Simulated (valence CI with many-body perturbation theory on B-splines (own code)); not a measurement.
Mc102+: electric-dipole lines

Level of theory: configuration interaction combined with many-body perturbation theory (CI+MBPT): three valence electrons over a frozen Dirac-Fock core [Ne], radial functions for each j: 11 s, 11 p, 9 d, 7 f, 5 g, 2 h, 1 i, with the one-electron correlation potential Σ1, the two-electron term Σ2, the three-electron term Σ3, Breit, model QED; selected CI, second order for the rest (own B-spline code, finite nucleus).

The last digits are not significant, and no measured levels were compared; by estimate large intervals hold to a few tenths of a per cent, small ones and those within an open d or f shell to about a per cent. The start configuration was taken from a lighter ion of the sequence.

Lines 151 to 200 of 239 in falling wavelength, among levels below 9099.3 eV, chosen from the strongest by gf and those to the six lowest levels. Wavelengths and rates use the calculated energies. Electric multipoles are in the length gauge, E1 and E2 with the static RPA response of the core. Weak lines are less certain than strong ones. Lines between different terms over intervals too small for the method are left out, as are lines whose strength nearly cancels. The highest levels of a list are the least certain.

Levels are named by their leading jj configuration (3d3/2^4 stands for four electrons in 3d with j = 3/2), which in mixed levels can hold well under half, so a name can repeat and another be missing. Letters in brackets count levels of one name in rising energy.

| λ vac (nm) | Upper | Lower | A (s⁻¹) | log gf | Branch % |
| --- | --- | --- | --- | --- | --- |
| 0.3160 | (3s 3p3/2 3d3/2) J=3/2 [b] | (3s 3p1/2 3p3/2) J=1/2 | 1.50e+14 | -0.05 | 32.0 |
| 0.3158 | (3p1/2 3p3/2 3d3/2) J=1/2 [b] | (3p1/2^2 3p3/2) J=3/2 | 1.39e+14 | -0.38 | 63.8 |
| 0.3158 | (3s 3p3/2 3d3/2) J=5/2 [a] | (3s 3p1/2 3p3/2) J=5/2 | 2.04e+14 | 0.26 | 63.2 |
| 0.3155 | (3s 3p1/2 3d3/2) J=1/2 | (3s 3p1/2^2) J=1/2 | 2.17e+14 | -0.19 | 100.0 |
| 0.3154 | (3s 3d3/2 3d5/2) J=5/2 [b] | (3s 3p1/2 3d5/2) J=3/2 | 1.09e+14 | -0.01 | 34.5 |
| 0.3152 | (3p1/2 3d3/2^2) J=1/2 | (3p1/2^2 3d3/2) J=3/2 | 1.65e+14 | -0.31 | 99.7 |
| 0.3151 | (3s 3d3/2 3d5/2) J=5/2 [a] | (3s 3p1/2 3d5/2) J=5/2 [a] | 1.43e+14 | 0.11 | 77.8 |
| 0.3151 | (3s 3d3/2 3d5/2) J=7/2 [b] | (3s 3p1/2 3d5/2) J=5/2 [b] | 2.26e+14 | 0.43 | 83.9 |
| 0.3151 | (3s 3d3/2 3d5/2) J=5/2 [b] | (3s 3p1/2 3d5/2) J=5/2 [b] | 1.59e+14 | 0.15 | 50.3 |
| 0.3151 | (3p1/2 3p3/2 3d5/2) J=3/2 [b] | (3s 3p1/2 3d5/2) J=5/2 [a] | 3.01e+13 | -0.75 | 21.8 |
| 0.3150 | (3s 3d3/2^2) J=1/2 | (3s 3p1/2 3d3/2) J=3/2 [b] | 2.81e+14 | -0.08 | 53.1 |
| 0.3148 | (3p1/2 3d3/2^2) J=3/2 | (3p1/2^2 3d3/2) J=3/2 | 3.25e+14 | 0.29 | 99.7 |
| 0.3147 | (3s 3p3/2 3d3/2) J=1/2 [a] | (3s 3p1/2 3p3/2) J=3/2 [a] | 1.40e+14 | -0.38 | 71.8 |
| 0.3146 | (3s 3d3/2 3d5/2) J=9/2 | (3s 3p1/2 3d5/2) J=7/2 | 2.84e+14 | 0.62 | 98.7 |
| 0.3144 | (3s 3p3/2 3d3/2) J=3/2 [a] | (3s 3p1/2 3p3/2) J=3/2 [a] | 2.63e+14 | 0.19 | 90.0 |
| 0.3142 | (3s 3d3/2 3d5/2) J=7/2 [a] | (3s 3p1/2 3d5/2) J=5/2 [a] | 6.34e+13 | -0.12 | 28.6 |
| 0.3141 | (3s 3d3/2 3d5/2) J=3/2 [b] | (3s 3p1/2 3d5/2) J=3/2 | 2.02e+14 | 0.08 | 63.5 |
| 0.3141 | (3s 3d3/2 3d5/2) J=3/2 [a] | (3s 3p1/2 3d5/2) J=5/2 [a] | 1.61e+14 | -0.02 | 91.8 |
| 0.3140 | (3s 3p3/2 3d3/2) J=1/2 [b] | (3s 3p1/2 3p3/2) J=3/2 [a] | 2.29e+13 | -1.17 | 11.4 |
| 0.3139 | (3s 3p3/2 3d3/2) J=3/2 [b] | (3s 3p1/2 3p3/2) J=3/2 [b] | 2.19e+14 | 0.11 | 46.6 |
| 0.3138 | (3p1/2 3p3/2 3d3/2) J=3/2 [b] | (3s 3p1/2 3d3/2) J=3/2 [a] | 1.85e+14 | 0.04 | 60.1 |
| 0.3138 | (3s 3d3/2 3d5/2) J=3/2 [b] | (3s 3p1/2 3d5/2) J=5/2 [b] | 1.07e+14 | -0.20 | 33.5 |
| 0.3135 | (3s 3p1/2 3d3/2) J=3/2 [b] | (3s 3p1/2^2) J=1/2 | 3.93e+14 | 0.36 | 100.0 |
| 0.3135 | (3s 3d3/2 3d5/2) J=7/2 [b] | (3s 3p1/2 3d5/2) J=7/2 | 3.70e+13 | -0.36 | 13.8 |
| 0.3135 | (3s 3d3/2 3d5/2) J=5/2 [b] | (3s 3p1/2 3d5/2) J=7/2 | 1.80e+13 | -0.80 | 5.7 |
| 0.3134 | (3s^2 3d3/2) J=3/2 | (3s^2 3p1/2) J=1/2 | 3.89e+14 | 0.36 | 100.0 |
| 0.3133 | (3s 3p3/2 3d3/2) J=1/2 [c] | (3s 3p1/2 3p3/2) J=1/2 | 2.57e+14 | -0.12 | 42.8 |
| 0.3132 | (3s 3p3/2 3d3/2) J=5/2 [a] | (3s 3p1/2 3p3/2) J=3/2 [a] | 4.54e+13 | -0.40 | 14.0 |
| 0.3132 | (3s 3d3/2^2) J=3/2 | (3p1/2^2 3p3/2) J=3/2 | 1.79e+14 | 0.02 | 38.5 |
| 0.3131 | (3s 3d3/2^2) J=1/2 | (3s 3p1/2 3d3/2) J=1/2 | 2.46e+14 | -0.14 | 46.5 |
| 0.3130 | (3s 3d3/2 3d5/2) J=1/2 | (3s 3p1/2 3d5/2) J=3/2 | 3.29e+14 | -0.02 | 98.1 |
| 0.3127 | (3s 3p3/2 3d3/2) J=5/2 [b] | (3s 3p1/2 3p3/2) J=3/2 [b] | 5.27e+13 | -0.33 | 9.3 |
| 0.3117 | (3s 3p3/2 3d3/2) J=3/2 [b] | (3s 3p1/2 3p3/2) J=5/2 | 6.35e+09 | -4.43 | 0.0 |
| 0.3113 | (3s 3p3/2 3d3/2) J=1/2 [c] | (3s 3p1/2 3p3/2) J=3/2 [b] | 4.51e+12 | -1.88 | 0.7 |
| 0.3112 | (3s 3d3/2 3d5/2) J=5/2 [b] | (3s 3p1/2 3d5/2) J=5/2 [a] | 2.50e+13 | -0.66 | 7.9 |
| 0.3112 | (3s 3d3/2^2) J=5/2 | (3s 3p1/2 3d3/2) J=5/2 | 1.55e+14 | 0.13 | 28.2 |
| 0.3110 | (3s 3d3/2^2) J=5/2 | (3p1/2^2 3p3/2) J=3/2 | 1.02e+13 | -1.05 | 1.8 |
| 0.3105 | (3s 3p3/2 3d3/2) J=5/2 [b] | (3s 3p1/2 3p3/2) J=5/2 | 5.77e+13 | -0.30 | 10.2 |
| 0.3104 | (3s 3d3/2^2) J=3/2 | (3s 3p1/2 3d3/2) J=3/2 [a] | 4.84e+13 | -0.55 | 10.4 |
| 0.3092 | (3s 3p3/2 3d3/2) J=3/2 [b] | (3s 3p1/2 3p3/2) J=3/2 [a] | 8.86e+12 | -1.29 | 1.9 |
| 0.3079 | (3s 3p3/2 3d3/2) J=5/2 [b] | (3s 3p1/2 3p3/2) J=3/2 [a] | 2.54e+12 | -1.66 | 0.4 |
| 0.3066 | (3s 3p3/2 3d3/2) J=1/2 [c] | (3s 3p1/2 3p3/2) J=3/2 [a] | 2.09e+11 | -3.23 | 0.0 |
| 0.2756 | (3s 3p3/2 3d5/2) J=5/2 [a] | (3s 3p1/2 3p3/2) J=3/2 [b] | 3.85e+11 | -2.58 | 1.0 |
| 0.2749 | (3p1/2 3p3/2 3d3/2) J=5/2 [a] | (3s^2 3p3/2) J=3/2 | 3.77e+10 | -3.59 | 0.0 |
| 0.2741 | (3s 3p3/2 3d5/2) J=3/2 [a] | (3s 3p1/2 3p3/2) J=3/2 [b] | 6.90e+11 | -2.51 | 2.4 |
| 0.2739 | (3s 3p3/2 3d5/2) J=5/2 [a] | (3s 3p1/2 3p3/2) J=5/2 | 1.01e+12 | -2.17 | 2.6 |
| 0.2731 | (3s 3p3/2 3d5/2) J=7/2 [a] | (3s 3p1/2 3p3/2) J=5/2 | 6.34e+11 | -2.25 | 7.4 |
| 0.2727 | (3s 3p1/2 3d5/2) J=3/2 | (3s 3p1/2^2) J=1/2 | 2.67e+12 | -1.92 | 38.3 |
| 0.2724 | (3s 3p3/2 3d5/2) J=3/2 [a] | (3s 3p1/2 3p3/2) J=5/2 | 1.63e+10 | -4.14 | 0.1 |
| 0.2724 | (3p1/2 3d3/2^2) J=5/2 | (3s 3p1/2 3p3/2) J=3/2 [b] | 2.12e+11 | -2.85 | 0.4 |

Cost: the calculation behind this needed 91 s of wall time on one thread of Arm Neoverse V2. The host was shared with other jobs, which can slow a run.
